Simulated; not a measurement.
The gradient vanishes at this geometry of GeC(CH3)2.

```xyz
10

Ge    -0.0619     0.4252    -2.3788
C     -0.0151     0.1005    -0.5898
C      1.2723     0.0503     0.1861
H      1.2754     0.8009     0.9865
H      1.3998    -0.9270     0.6685
H      2.1574     0.2277    -0.4316
C     -1.2617    -0.1368     0.2173
H     -2.1781    -0.0936    -0.3783
H     -1.2319    -1.1208     0.7019
H     -1.3561     0.6074     1.0182
```
Charge 0, spin multiplicity 1.

A frequency calculation with B3LYP (VWN5)-D3(BJ)/def2-TZVP, restricted as run follows. What does it show?

Minimum. Harmonic wavenumbers (cm⁻¹): 111, 233, 243, 286, 356, 577, 946, 964, 977, 1056, 1154, 1250 (the lowest ones). The finite-difference Hessian keeps the D3 coordination weights fixed. The multiplicity was held at 1; other spin states were not compared, and one may lie lower.
